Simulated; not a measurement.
`N[CH]([SiH3])[SnH3]` + CH₃NH₂ → `C[NH][SnH3]` + `NC[SiH3]`  (ligand exchange at the Sn–C bond)

Isolated molecules relaxed with PBE0-D4/def2-TZVP; ΔE leaves out vibrations. CCSD(T)/CBS adds triple-zeta CCSD(T) − MP2 to the extrapolated MP2 energy (def2 sets, frozen cores). def2 core potentials past Kr. For Sn outer-core shells are correlated without core-valence functions, which leaves a few kJ/mol of doubt a bond. Each species was taken in one conformer, which may not be the lowest.

`N[CH]([SiH3])[SnH3]`:

Cartesian coordinates in Å:
```
N -1.680 -0.358 0.001
C -0.260 -0.396 -0.380
Si 0.372 1.177 -1.188
Sn 0.850 -0.965 1.392
H -2.268 -0.192 -0.809
H -1.861 0.396 0.653
H -0.107 -1.240 -1.060
H 1.784 1.046 -1.647
H -0.488 1.533 -2.354
H 0.291 2.297 -0.207
H 0.282 0.016 2.672
H 2.527 -0.707 1.180
H 0.558 -2.607 1.749
```

CH₃NH₂:

Z-matrix (Å, degrees):
```
C
N 1 1.453
H 1 1.092 2 109.4
H 1 1.100 2 115.4 3 -121.6
H 1 1.092 2 109.4 3 116.8
H 2 1.012 1 110.6 3 62.6
H 2 1.012 1 110.6 3 -179.3
```

`C[NH][SnH3]`:

```xyz
10

C    -0.542    1.372    0.039
N    -0.815   -0.054    0.044
Sn    0.759   -1.332    0.078
H    -1.471    1.936    0.179
H     0.108    1.625    0.881
H    -0.058    1.752   -0.874
H    -1.492   -0.296   -0.667
H     0.106   -2.903   -0.033
H     1.547   -1.058    1.565
H     1.858   -1.043   -1.211
```

`NC[SiH3]`:

```xyz
10

N    -0.568   -0.983    1.001
C     0.002    0.310    0.641
Si    0.539    0.300   -1.164
H    -1.402   -1.174    0.460
H    -0.834   -1.009    1.977
H     0.902    0.478    1.242
H    -0.656    1.175    0.822
H    -0.616   -0.087   -2.022
H     1.641   -0.670   -1.387
H     0.992    1.660   -1.569
```

```
              species  HF/CBS(def2) energy (Eh)
`N[CH]([SiH3])[SnH3]`                -599.85777
               CH₃NH₂                 -95.26299
        `C[NH][SnH3]`                -309.75473
           `NC[SiH3]`                -385.37556
```

(1) Work out ΔE.

(2) What do rigid-rotor, harmonic-oscillator terms from PBE0-D4/def2-TZVP frequencies (298.15 K, 1 bar) make of the CCSD(T)/CBS value? (Best estimate.)

Largest T1 diagnostic among the species: 0.012.

Answers

(1) ΔE = (-309.75473) + (-385.37556) − (-599.85777) − (-95.26299) = -0.00953 Eh = -6.0 kcal/mol. CCSD(T)/CBS gives -1.8 kcal/mol.

(2) The calculation gave: ΔZPE = -0.1 kcal/mol, ΔH = -2.2 kcal/mol, ΔS = 2 J/(mol·K), ΔG = -2.3 kcal/mol.

In def2-TZVPP, CCSD(T) changes the Hartree–Fock value by +3.9 kcal/mol (the triples alone add +0.5 kcal/mol) and MP2 changes it by +4.3 kcal/mol. The D4 term adds +1.3 kcal/mol with B3LYP and +0.8 kcal/mol with PBE0; it sums over pairs of atoms, weighted by their polarisabilities, and B3LYP, whose exchange is more repulsive, gets the larger term. Leaving LDA and LC-ωPBE aside and taking each functional with its dispersion term where it has one, the values, not all of them listed here, spread over 2.3 kcal/mol, from CAM-B3LYP-D4 to PBE-D4. LDA lies +1.1 kcal/mol from PBE without D4.

B3LYP here is the variant with VWN-RPA as its local correlation; programs differ in this.

Wall-clock times of runs on species here (7 to 13 atoms): PBE-D4/def2-TZVPP single point (4 runs), 1.1 to 2.8 s each; PBE0-D4/def2-TZVPP single point (4 runs), 1.1 to 3.6 s each; LC-wPBE/def2-TZVPP single point (2 runs), 2 to 3.6 s each; B3LYP-D4/def2-TZVPP single point (4 runs), 1.5 to 6 s each; CCSD(T)/def2-TZVPP single point (4 runs), 7 s to 5.4 min each; PBE0-D4/def2-TZVP vibrational analysis (4 runs), 25 s to 3.7 min each. They ran on 2 to 4 threads of Arm Neoverse V2 (where recorded). Some hosts were shared, and the program was a development build.
